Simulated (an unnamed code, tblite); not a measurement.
Forces on Cu(acnac)(AsMe3) (C₈H₁₇AsCuNO) at its PBE-D4/def2-SVP geometry. Total charge 0; singlet.

The xTB rows come from tblite.

GFN1-xTB (tblite), largest force 1.49 eV/Å:

```xyz
29
positions Å, forces eV/Å
Cu    0.222   -0.161    0.603    0.354    0.342   -0.166
O    -0.866    0.019   -1.087   -0.837   -0.524   -0.099
C    -1.952   -0.643   -1.229    0.051   -0.171    0.437
C    -2.686   -0.416   -2.541   -0.158    0.152   -0.484
C    -2.516   -1.544   -0.291    0.252    0.253   -0.172
C    -2.001   -1.903    0.983    0.447    0.308   -0.110
C    -2.776   -2.931    1.788   -0.101   -0.268    0.331
N    -0.876   -1.419    1.510   -1.144   -0.920    0.273
H    -3.622   -1.001   -2.630    0.521    0.293    0.108
H    -2.922    0.664   -2.649    0.125   -0.601    0.144
H    -2.015   -0.677   -3.388   -0.341    0.088    0.523
H    -3.460   -2.025   -0.582    0.429    0.213    0.118
H    -3.792   -3.100    1.387    0.506    0.140    0.147
H    -2.866   -2.613    2.848    0.073   -0.122   -0.573
H    -2.242   -3.905    1.783   -0.229    0.561   -0.046
H    -0.690   -1.809    2.440   -0.297   -0.015   -0.369
As    1.996    1.208    0.310    0.302    0.266   -0.106
C     3.816    0.471    0.190    0.186   -0.081   -0.012
C     1.873    2.133   -1.420   -0.117   -0.021   -0.075
C     2.319    2.738    1.504    0.030    0.159    0.132
H     4.546    1.260   -0.077   -0.322   -0.560    0.164
H     3.831   -0.323   -0.581    0.146    0.447    0.453
H     4.093    0.022    1.163   -0.003    0.238   -0.610
H     1.776    1.366   -2.212    0.122    0.546    0.290
H     0.946    2.737   -1.424    0.572   -0.217   -0.135
H     2.753    2.778   -1.610   -0.574   -0.352   -0.010
H     1.401    3.354    1.554    0.605   -0.246    0.051
H     2.548    2.365    2.521   -0.088    0.369   -0.535
H     3.162    3.356    1.136   -0.509   -0.277    0.331
```

GFN2-xTB (tblite), largest force 1.10 eV/Å:

```
Cu -0.434 -0.243 -0.103
O -0.596 -0.462 0.088
C 0.314 -0.114 0.659
C -0.157 0.126 -0.433
C 0.294 0.189 -0.003
C 0.422 0.392 -0.278
C -0.165 -0.232 0.221
N -0.936 -0.570 -0.097
H 0.594 0.328 0.134
H 0.112 -0.632 0.114
H -0.384 0.100 0.517
H 0.550 0.276 0.151
H 0.582 0.143 0.185
H 0.064 -0.129 -0.597
H -0.247 0.576 -0.049
H -0.002 0.210 -0.416
As 0.089 0.205 -0.261
C 0.220 -0.116 -0.014
C -0.117 -0.005 -0.105
C 0.025 0.194 0.168
H -0.311 -0.391 0.124
H 0.040 0.358 0.356
H -0.071 0.202 -0.469
H 0.092 0.396 0.333
H 0.460 -0.238 -0.025
H -0.393 -0.277 0.051
H 0.442 -0.249 0.005
H -0.089 0.231 -0.455
H -0.397 -0.266 0.202
```

r2SCAN-D4/def2-TZVP (unnamed code), largest force 0.58 eV/Å:

```
Cu -0.027 -0.018 -0.009
O -0.465 -0.348 0.044
C 0.035 -0.070 0.209
C -0.082 0.100 -0.288
C 0.000 0.008 -0.037
C 0.175 0.144 -0.067
C -0.168 -0.215 0.180
N -0.318 -0.264 0.082
H 0.470 0.274 0.079
H 0.113 -0.524 0.083
H -0.314 0.106 0.430
H 0.478 0.245 0.136
H 0.490 0.101 0.167
H 0.056 -0.125 -0.503
H -0.222 0.471 -0.023
H -0.138 0.175 -0.490
As 0.179 0.167 -0.079
C 0.295 -0.178 -0.005
C -0.101 0.111 -0.302
C 0.015 0.245 0.245
H -0.377 -0.359 0.127
H -0.013 0.390 0.371
H -0.140 0.225 -0.471
H 0.074 0.378 0.373
H 0.458 -0.274 0.007
H -0.411 -0.319 0.117
H 0.446 -0.304 -0.031
H -0.107 0.177 -0.499
H -0.404 -0.319 0.151
```

Wall time with 29 atoms in the input: r2SCAN-D4/def2-TZVP single point in the unnamed code, 30 s on 4 threads, on Arm Neoverse V2. Time covers all that its run computed. The hosts were shared, and the unnamed code was a development build.
